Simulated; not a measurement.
Consider the formal exchange of groups at the Sn–Ge bond: `[OH][GeH2][SnH3]` + `C#CC(O)Cl` → `C#C[CH](Cl)[SnH3]` + `[OH][GeH2][OH]`.

Program: an electronic-structure code. Geometries: PBE0-D4/def2-TZVP. ΔE: electronic, gas phase. CBS: MP2 limit from def2 TZ/QZ plus the TZ coupled-cluster correction, frozen cores. DFT in def2-TZVPP. B3LYP here is the variant with VWN-RPA as its local correlation; programs differ in this. def2 core potentials past Kr. For Ge, Sn outer-core shells are correlated without core-valence functions, which leaves a few kJ/mol of doubt a bond. Scalar relativity is left out up to krypton. One conformer a species, not always the lowest.

```csv
level,ΔE (kJ/mol),difference from CCSD(T)/CBS
r2SCAN-D4,-45.2,14.3
PBE0-D4,-40.2,19.3
B3LYP-D4,-46.1,13.4
ωB97X-V,-51.0,8.5
B2PLYP,-53.8,5.7
PBE,-33.0,26.5
r2SCAN,-44.6,14.9
PBE0,-37.8,21.7
MP2/def2-TZVPP,-71.4,-11.9
CCSD/def2-TZVPP,-59.3,0.2
CCSD(T)/def2-TZVPP,-60.1,-0.6
HF/def2-QZVPP,-56.4,3.1
SCS-MP2/def2-QZVPP,-69.8,-10.3
HF/CBS(def2),-56.6,2.9
MP2/CBS(def2),-70.8,-11.3
CCSD/CBS(def2),-58.7,0.8
CCSD(T)/CBS,-59.5,0
```

Largest T1 diagnostic among the species: 0.013.

The D4 term adds −4.6 kJ/mol with B3LYP and −2.4 kJ/mol with PBE0; it sums over pairs of atoms, weighted by their polarisabilities, and B3LYP, whose exchange is more repulsive, gets the larger term. In def2-TZVPP, CCSD(T) changes the Hartree–Fock value by −5.2 kJ/mol (the triples alone add −0.8 kJ/mol) and MP2 changes it by −16.5 kJ/mol.

CCSD(T)/CBS has its own doubt, a few kJ/mol and more with outer-core shells, so smaller differences from it don't rank the levels.

Wall-clock times of runs on species here (7 to 10 atoms): PBE0-D4/def2-TZVPP single point (4 runs), 0.8 to 3.2 s each; r2SCAN-D4/def2-TZVPP single point (4 runs), 1.4 to 6.5 s each; PBE0-D4/def2-TZVP relaxation (4 runs), 13 to 52 s each; CCSD(T)/def2-TZVPP single point (4 runs), 15 s to 3.1 min each. They ran on 2 to 4 threads of Arm Neoverse V1 or Arm Neoverse V2 (where recorded). Some hosts were shared, so the times are rough. The program was a development build.
